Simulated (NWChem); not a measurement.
System: C2H6O2Si; SMILES O=CCO[SiH3]

Output (shortened):

```
             Northwest Computational Chemistry Package (NWChem) 7.3.0
             --------------------------------------------------------

                             Geometry "geometry" -> ""
                             -------------------------

 Output coordinates in angstroms (scale by  1.889725989 to convert to a.u.)

  No.       Tag          Charge          X              Y              Z
 ---- ---------------- ---------- -------------- -------------- --------------
    1 O                    8.0000    -0.76191900     2.39314300     0.00000000
    2 C                    6.0000     0.37153000     2.01059900     0.00000000
    3 C                    6.0000     0.79998600     0.56472800     0.00000000
    4 O                    8.0000    -0.28532400    -0.29241800     0.00000000
    5 Si                  14.0000    -0.19586100    -1.95812400     0.00000000
    6 H                    1.0000     1.24074800     2.72385300     0.00000000
    7 H                    1.0000     1.46003800     0.42824100     0.88478500
    8 H                    1.0000     1.46003800     0.42824100    -0.88478500
    9 H                    1.0000    -1.59580100    -2.45412300     0.00000000
   10 H                    1.0000     0.53367400    -2.44269500     1.21378200
   11 H                    1.0000     0.53367400    -2.44269500    -1.21378200

 Effective nuclear repulsion energy (a.u.)     221.5048211779

  pbe96 is a nonlocal functional; adding pw91lda local functional.

                                 NWChem DFT Module
                                 -----------------

 Summary of "ao basis" -> "ao basis" (spherical)
 ------------------------------------------------------------------------------
       Tag                 Description            Shells   Functions and Types
 ---------------- ------------------------------  ------  ---------------------
 O                          def2-svp                 6       14   3s2p1d
 C                          def2-svp                 6       14   3s2p1d
 Si                         def2-svp                 8       18   4s3p1d
 H                          def2-svp                 3        5   2s1p

 in cosmo_initialize ...
 calling solv_data for solv:dcm

 solvent parameters
 solvname_short: dcm
 solvname_long:  dichloromethane
 dielec:        8.9300
 dielecinf:     2.0283
 nonaqueous SMD model solvent descriptors
 dielec:        8.9300
 sola:          0.1000
 solb:          0.0500
 solc:          0.0000
 solg:         39.1500
 solh:          0.6670
 soln:          1.4242

          ---------------
          -cosmo- solvent
          ---------------
 Cosmo: York-Karplus, doi: 10.1021/jp992097l
 dielectric constant -eps-     =   8.93
 screen = (eps-1)/(eps    )    =   0.88802
 surface charge correction     = lagrangian

   van der Waals surface
 --------------------------

[...]

                                COSMO-SMD solvation results
                                ---------------------------

             internal energy in gas <Psi(g)|H|Psi(g)> =      -519.075512372053
         internal energy in solvent <Psi(s)|H|Psi(s)> =      -519.073988084433
                               delta internal energy  =         0.001524287619 (    0.96 kcal/mol)
   total free energy in solvent <Psi(s)|H+V/2|Psi(s)> =      -519.082961288119
 polarization energy contribution <Psi(s)|V/2|Psi(s)> =        -0.008973203686 (   -5.63 kcal/mol)
    total free energy in solvent including G(SMD-CDS) =      -519.083681732001
                       G(SMD-CDS) energy contribution =        -0.000720443881 (   -0.45 kcal/mol)
     1 M fixed-concentration free energy of solvation =        -0.008169359948 (   -5.13 kcal/mol)

                       DFT Final Molecular Orbital Analysis
                       ------------------------------------

 Vector   22  Occ=2.000000D+00  E=-2.762530D-01
              MO Center= -2.3D-01, -6.9D-01, -3.0D-09, r^2= 3.3D+00
   Bfn.  Coefficient  Atom+Function         Bfn.  Coefficient  Atom+Function
  ----- ------------  ---------------      ----- ------------  ---------------
    46      0.403383   4 O  px               49      0.278809   4 O  px
    47     -0.238838   4 O  py               90      0.195482   9 H  s
    91      0.168705   9 H  s                50     -0.166771   4 O  py
    17      0.152956   2 C  s                45     -0.147060   4 O  s
    95     -0.146149  10 H  s               100     -0.146149  11 H  s

 Vector   23  Occ=2.000000D+00  E=-2.443508D-01
              MO Center=  1.6D-01, -5.2D-01, -2.5D-09, r^2= 2.6D+00
   Bfn.  Coefficient  Atom+Function         Bfn.  Coefficient  Atom+Function
  ----- ------------  ---------------      ----- ------------  ---------------
    48      0.520656   4 O  pz               51      0.389993   4 O  pz
    80     -0.187214   7 H  s                85      0.187214   8 H  s
    96     -0.177730  10 H  s               101      0.177730  11 H  s
    95     -0.165292  10 H  s               100      0.165292  11 H  s
    34     -0.160337   3 C  pz               81     -0.136085   7 H  s

 Vector   24  Occ=2.000000D+00  E=-2.080584D-01
              MO Center= -1.9D-01,  2.1D+00,  1.4D-09, r^2= 1.9D+00
   Bfn.  Coefficient  Atom+Function         Bfn.  Coefficient  Atom+Function
  ----- ------------  ---------------      ----- ------------  ---------------
     5      0.525246   1 O  py                8      0.383433   1 O  py
    31      0.288820   3 C  s                75     -0.255480   6 H  s
    33      0.225188   3 C  py               76     -0.224126   6 H  s
    36      0.191703   3 C  py                4      0.172623   1 O  px
    19     -0.148460   2 C  py               30      0.133281   3 C  s

 Vector   25  Occ=0.000000D+00  E=-5.615977D-02
              MO Center=  1.4D-01,  2.0D+00,  8.9D-11, r^2= 1.8D+00
   Bfn.  Coefficient  Atom+Function         Bfn.  Coefficient  Atom+Function
  ----- ------------  ---------------      ----- ------------  ---------------
    20      0.547860   2 C  pz               23      0.535950   2 C  pz
     6     -0.433969   1 O  pz                9     -0.435501   1 O  pz
    81     -0.171961   7 H  s                86      0.171961   8 H  s
    80     -0.148757   7 H  s                85      0.148757   8 H  s
    34     -0.042556   3 C  pz               39      0.028978   3 C  d -1

 Vector   26  Occ=0.000000D+00  E=-8.763980D-03
              MO Center= -4.8D-02, -1.8D+00, -1.4D-09, r^2= 4.0D+00
   Bfn.  Coefficient  Atom+Function         Bfn.  Coefficient  Atom+Function
  ----- ------------  ---------------      ----- ------------  ---------------
    68      1.085595   5 Si py               45     -0.593843   4 O  s
    31     -0.529073   3 C  s                91      0.325190   9 H  s
    81      0.270501   7 H  s                86      0.270501   8 H  s
    65      0.243090   5 Si py               96      0.227129  10 H  s
   101      0.227129  11 H  s                35     -0.196951   3 C  px

 Vector   27  Occ=0.000000D+00  E= 4.463015D-02
              MO Center= -1.2D-01, -1.8D+00, -2.8D-09, r^2= 4.1D+00
   Bfn.  Coefficient  Atom+Function         Bfn.  Coefficient  Atom+Function
  ----- ------------  ---------------      ----- ------------  ---------------
    67      1.452291   5 Si px               91      1.252532   9 H  s
    31     -0.721472   3 C  s                96     -0.561840  10 H  s
   101     -0.561840  11 H  s                45      0.312114   4 O  s
    17      0.301007   2 C  s                64      0.255852   5 Si px
    81      0.222904   7 H  s                86      0.222904   8 H  s

     Multipole analysis of the density
     ---------------------------------

     L   x y z        total         alpha         beta         nuclear
     -   - - -        -----         -----         ----         -------
     0   0 0 0     -0.000000    -24.000000    -24.000000     48.000000

     1   1 0 0      1.383843      1.125170      1.125170     -0.866498
     1   0 1 0     -0.552894     -1.301480     -1.301480      2.050065
     1   0 0 1      0.000000      0.000000      0.000000      0.000000

     2   2 0 0    -28.114312    -48.731568    -48.731568     69.348824
     2   1 1 0      4.464840     -5.948059     -5.948059     16.360958
     2   1 0 1      0.000000      0.000000      0.000000      0.000000
     2   0 2 0    -30.114155   -286.621480   -286.621480    543.128805
     2   0 1 1     -0.000000     -0.000000     -0.000000      0.000000
     2   0 0 2    -27.775927    -21.944682    -21.944682     16.113437
```

Level: PBE/def2-SVP, SMD on the gas-phase geometry. Coordinates come from a PBE0/def2-SVP optimisation. Solvent: dichloromethane.

Question: Which NWChem input produces such a log?

Answer: Several could match; the one computed here: the input that was run:
```
start job
memory heap 200 mb stack 900 mb global 1100 mb
geometry units angstroms noautosym nocenter noautoz
  O     -0.761919     2.393143     0.000000
  C      0.371530     2.010599     0.000000
  C      0.799986     0.564728     0.000000
  O     -0.285324    -0.292418     0.000000
  Si    -0.195861    -1.958124     0.000000
  H      1.240748     2.723853     0.000000
  H      1.460038     0.428241     0.884785
  H      1.460038     0.428241    -0.884785
  H     -1.595801    -2.454123     0.000000
  H      0.533674    -2.442695     1.213782
  H      0.533674    -2.442695    -1.213782
end
basis spherical
  O library def2-svp
  C library def2-svp
  Si library def2-svp
  H library def2-svp
end
dft
  xc xpbe96 cpbe96
  iterations 150
end
cosmo
  do_cosmo_smd true
  solvent dcm
end
task dft energy
```
